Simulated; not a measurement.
Input (PBE0/6-31G*):

Input:
```yaml
crystal:
  periodic: [false, false, false]
  atoms:
    - {symbol: C, position_ang: [0.00000000, 0.00000000, 0.00000000]}
    - {symbol: H, position_ang: [0.53559480, 0.93585773, 0.03753667]}
    - {symbol: H, position_ang: [-1.07886998, -0.00405594, -0.01111717]}
    - {symbol: H, position_ang: [0.54327518, -0.93180178, -0.02641950]}
basis:
  gaussian:
    orbitals: 6-31G*
hamiltonian:
  xc: {name: PBE0}
magnetization: {spin_polarized: true, initial_magnetization: 1}
```

End of the output:

```
integrals: 0.00 GiB planned
241 factors; integrals over basis functions are off by at most 8.3e-4 eV
mean field: 0.06 GiB planned
mean field evaluation 1: about -1080.9975 eV, gradient 1.7e1 eV
mean field evaluation 2: about -1081.3415 eV, gradient 1.5e1 eV
mean field evaluation 4: about -1082.4845 eV, gradient 8.9e-2 eV
mean field evaluation 8: about -1082.4809 eV, gradient 1.5e-3 eV
mean field -1082.48091211 eV, -39.7804397880 hartree, gradient 2.9e-5 eV, S^2 0.754545; 0 other end points of the search recorded, 0 dependent functions left out
reference -1082.48092267 eV, -39.7804401762 hartree; 5, 4 occupied and 16, 17 virtual orbitals, 241 factors
Total energy: -1082.48092267 eV, -39.7804401762 hartree
```
